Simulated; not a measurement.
# CH6AsGaO: where a starting geometry ends

The starting geometry of this gas-phase singlet was optimised with GFN2-xTB.

```yaml
atoms:
  - { symbol: C, position_ang: [0.4664, -1.2126, 1.4936] }
  - { symbol: As, position_ang: [-1.1238, 0.5509, -2.2270] }
  - { symbol: Ga, position_ang: [0.1920, 1.3387, -0.3387] }
  - { symbol: O, position_ang: [0.5144, -0.3308, 0.6359] }
  - { symbol: H, position_ang: [1.7509, 1.5115, -0.4365] }
  - { symbol: H, position_ang: [-0.4323, 2.2858, 0.7603] }
  - { symbol: H, position_ang: [-2.0136, -0.2310, -1.2886] }
  - { symbol: H, position_ang: [-0.2338, -0.6588, -2.3574] }
  - { symbol: H, position_ang: [0.9901, -2.1599, 1.3452] }
  - { symbol: H, position_ang: [-0.1101, -1.0939, 2.4131] }
```

Predict what becomes of its bonds when it is optimised with B3LYP-D3(BJ)/def2-SVP.

It keeps its links, though one stretches towards breaking. Distances that change by over a tenth: Ga3–O4 (1.96 → 2.20 Å).

The energy falls by 0.41 eV over 18 steps:

```csv
step,E − E(last) (eV)
1,0.415
3,0.217
5,0.099
7,0.037
9,0.009
10,0.007
12,0.001
14,0.000
16,0.000
18,0.000
```

Final geometry (Å):

```json
{"atom": "C", "x (Å)": "0.4560", "y (Å)": "-1.1550", "z (Å)": "1.5243"}
{"atom": "As", "x (Å)": "-1.2276", "y (Å)": "0.6516", "z (Å)": "-2.1464"}
{"atom": "Ga", "x (Å)": "0.2789", "y (Å)": "1.2696", "z (Å)": "-0.3020"}
{"atom": "O", "x (Å)": "0.8506", "y (Å)": "-0.7170", "z (Å)": "0.4640"}
{"atom": "H", "x (Å)": "1.7259", "y (Å)": "1.7798", "z (Å)": "-0.6564"}
{"atom": "H", "x (Å)": "-0.4118", "y (Å)": "1.6835", "z (Å)": "1.0675"}
{"atom": "H", "x (Å)": "-1.9644", "y (Å)": "-0.3898", "z (Å)": "-1.2966"}
{"atom": "H", "x (Å)": "-0.2510", "y (Å)": "-0.3911", "z (Å)": "-2.6967"}
{"atom": "H", "x (Å)": "0.7270", "y (Å)": "-2.1837", "z (Å)": "1.8417"}
{"atom": "H", "x (Å)": "-0.1837", "y (Å)": "-0.5479", "z (Å)": "2.2006"}
```

No frequencies were run, so the end isn't proven a minimum. Run with an electronic-structure code, 2.9 min on 2 threads of Intel(R) Xeon(R) Processor @ 2.50GHz (Skylake/Cascade Lake) (shared host).
